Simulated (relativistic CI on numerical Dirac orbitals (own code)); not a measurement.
**Fl³⁴⁺: q coefficients and field-shift factors**

Method of calculation: Dirac-Coulomb-Breit CI, orbitals from a KLI potential per configuration, derivatives by finite differences, unscaled Slater integrals, QED left out (own radial code, finite nucleus).

CI space (outside the closed core [Xe] 4f14): 5d10.5f.6s, 5d10.5f2, 5d10.6s2, 5d10.5f.6p, 5d9.5f2.6s, 5d10.6s.6p, 5d10.5f.6d, 5d9.5f3. Levels of other configurations are missing.

With x = (α/α₀)² − 1 an excitation energy changes as ω = ω₀ + qx; K = 2q/ω₀ is the relative enhancement. Terms are leading LS components, so labels can repeat. The field-shift factor is F = δν/δ⟨r²⟩ for the transition from the lowest level.

Lowest level 5d10.5f2 3H_4.

```
           Level  ω₀ (cm⁻¹)    q (cm⁻¹)  F (GHz/fm²)
   5d10.5f2 3F_2      19152       163.9         8.27
   5d10.5f2 3P_0      70781       -1682         55.6
   5d10.5f2 3H_5      78599       68710         55.3
   5d10.5f2 1G_4      88508       66850         60.3
   5d10.5f2 3F_3      89514       68050         59.5
   5d10.5f2 1I_6     113831       73380         66.6
   5d10.5f2 3P_2     115837       66220         66.1
   5d10.5f2 3P_1     129132       66690         71.9
   5d10.5f2 3F_4     171989      136700          116
   5d10.5f2 3H_6     172135      130400          111
   5d10.5f2 1D_2     201496      134000          125
5d10.5f.6s 3F°_2     219611  -1.956e+06        15300
5d10.5f.6s 3F°_3     226112   -1.95e+06        15300
```

At this charge transitions that keep the count of f electrons are usually good to a few per cent. Terms inside the open d or f shell come out 10 to 20 % too wide with unscaled integrals. Levels that differ in their count of f electrons can be misplaced by several ten thousand cm⁻¹, since the correlation energy of f electrons is missing or only estimated; rates across such gaps can be off by orders of magnitude.

(1) Which transition from the lowest level has the largest |K|?

Results:

(1) 5d10.5f.6s 3F°_2 at 219611 cm⁻¹, K = -17.8.
